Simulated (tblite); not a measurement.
Species: allyl acetate, C₅H₈O₂.
Geometry (GFN2-xTB, Å), atoms numbered from 1 in this order:
```
atom  x, y, z in Å
C1     2.6322    0.4814   -0.2224
C2     1.6635   -0.2304   -0.7641
C3     0.6937   -1.0568    0.0250
O4    -0.6588   -0.7598   -0.3381
C5    -1.2373    0.2846    0.2661
C6    -2.6533    0.4633   -0.2177
O7    -0.6977    0.9664    1.0953
H8     2.7836    0.5106    0.8435
H9     3.3145    1.0592   -0.8215
H10    1.5051   -0.2452   -1.8341
H11    0.8263   -0.8839    1.0975
H12    0.8172   -2.1198   -0.2043
H13   -3.3329    0.2375    0.6012
H14   -2.8537   -0.1990   -1.0535
H15   -2.8067    1.4999   -0.5063
```

Calculated harmonic vibrations of the isolated species, GFN2-xTB (tblite), most abundant isotopes, no scaling. Errors from tens to a few hundred cm⁻¹ against measured bands are possible. One conformer, not necessarily the lowest. The optimisation stopped once no atom felt more than 0.01 eV/Å.

Lowest wavenumbers of the output (negative numbers stand for imaginary wavenumbers):
```
mode    cm-1
  1     -29.1
  2      34.6
  3      46.9
  4     115.0
  5     258.5
  6     335.0
  7     385.6
  8     444.6
```

Problem. Is this structure a minimum?

Solution. Not by this Hessian. 1 mode is imaginary beyond 20i (29i cm⁻¹), so at this level the point lies at or near a first-order saddle. The curvature is small, so loose convergence or finite differences may be the whole cause.

Problem. Which atoms move in the imaginary mode?

Solution. 29i: H13 (methyl hydrogen) 36 %, H15 (methyl hydrogen) 35 %, H14 (methyl hydrogen) 24 %. These are shares of the mass-weighted motion.

Problem. What is the remedy?

Solution. Step along that mode in both directions, optimise again with tighter thresholds and repeat the frequencies. The zero-point energy of this point (74.8 kcal/mol) counts the 38 real modes alone, and thermal corrections from it aren't those of a minimum.

Hardware: x86-64 server, one thread, shared host. This covers the Hessian and the dipole derivatives.
